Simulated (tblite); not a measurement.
Species: C₆H₄ClN₃.
Numbering: `[Cl:1][c:2]1[cH:3][cH:4][cH:5][c:6]2[n:7][n:8][nH:9][c:10]12` (hydrogens: H11 on C3; H12 on C4; H13 on C5; H14 on N9)

All values are computed: GFN2-xTB (tblite) harmonic vibrations without scaling, gas phase. Errors from tens to a few hundred cm⁻¹ against measured bands are possible.

Harmonic wavenumbers (cm⁻¹): 141.8, 180.0, 205.5, 263.8, 371.7, 441.1, 492.9, 536.4, 579.8, 594.5, 629.3, 670.7, 723.3, 800.2, 842.2, 885.6, 913.9, 917.4, 979.1, 1049.0, 1084.1, 1159.5, 1180.7, 1218.0, 1270.1, 1288.8, 1344.8, 1349.6, 1436.7, 1492.0, 1561.4, 1615.9, 3095.3, 3109.3, 3123.9, 3460.4.

A = 1884, B = 1139, C = 709.8 MHz; mass 153.009 u (most abundant isotopes); point group Cs, symmetry number 1.

Q: What is the zero-point energy?

A: ½Σν̃ = 20504 cm⁻¹ = 58.62 kcal/mol.

Q: Give the ideal-gas entropy at 500 K and 1 bar in the rigid-rotor, harmonic-oscillator model (classical rotation).

A: Translation 43.58, rotation 31.28, vibration 30.96: S = 105.8 cal/(mol K).

Q: And Cp and H(500 K) − H(0)?

A: Cp = 46.29 cal/(mol K), of which vibrations give 38.34 (their classical limit is 36 R = 71.5); H(500 K) − H(0) = 13.08 kcal/mol without the zero-point energy, 9.11 from vibrations.

Q: Which modes carry the vibrational entropy at 500 K?

A: 141.8 cm⁻¹: 3.78; 180.0 cm⁻¹: 3.32; 205.5 cm⁻¹: 3.06; 263.8 cm⁻¹: 2.58; 371.7 cm⁻¹: 1.95; 441.1 cm⁻¹: 1.64 cal/(mol K); the other 30 give 14.63 together.

Q: Blend soft modes into free rotors: weight 1/[1 + (100 cm⁻¹/ν̃)⁴] for the oscillator and the rest for a rotor with moment μB/(μ + B), μ = h/(8π²ν), B = 10⁻⁴⁴ kg m². What vibrational entropy results?

A: 30.74 cal/(mol K) in place of 30.96, which changes −T·S at 500 K by +0.11 kcal/mol.

Q: What must be added to the electronic energy to get the Gibbs energy at 500 K and 1 bar?

A: ZPE + [H(500 K) − H(0)] − T·S = 58.62 + 13.08 − 52.91 = 18.79 kcal/mol.

Q: How do the functions run with temperature in this model?

A: 
```tsv
T (K)	S (cal/(mol K))	Cp (cal/(mol K))	H − H(0) (kcal/mol)	G − H(0) (kcal/mol)	ln q(vib)
100	64.3	12.9	0.96	-5.47	0.30
200	75.7	21.4	2.66	-12.49	1.42
300	86.2	30.8	5.27	-20.59	2.91
800	130.8	59.3	29.16	-75.45	11.91
1000	144.6	64.2	41.55	-103.02	15.40
```

q(vib) and H(0) count from the zero-point level.

Hindered rotation and anharmonicity are outside this model.

Time and hardware: the GFN2-xTB harmonic vibrations run behind this (14 atoms in its input) took 0.42 s of wall time on one thread of Arm Neoverse V2. The host was shared with other jobs.
